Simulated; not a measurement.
Method: PBE0-D3(BJ)/def2-SVP // PBE-D3(BJ)/def2-SVP run with an electronic-structure code. Gas-phase values, no solvent. One relaxed conformer stands for a flexible species; it need not be the lowest.

Reference species: cubic cage (HSiO1.5)7(but-3-enylSiO1.5) (neutral, multiplicity 1).

| Quantity | Result |
|---|---|
| HOMO–LUMO gap | 7.72 eV |
| LUMO | 0.30 eV |
| HOMO | -7.41 eV |

After one change: the HOMO–LUMO gap rises by 1.01 eV; the LUMO rises by 0.22 eV; the HOMO drops by 0.79 eV.

Task: What was changed between the two runs? The new species is one of these.
A. cubic cage (HSiO1.5)7(tert-butylSiO1.5)
B. cubic cage (HSiO1.5)7(methylSiO1.5)
C. cubic cage (HSiO1.5)7(n-butylSiO1.5)
D. cubic cage (HSiO1.5)7(cyclopentylSiO1.5)

Result: A, cubic cage (HSiO1.5)7(tert-butylSiO1.5)
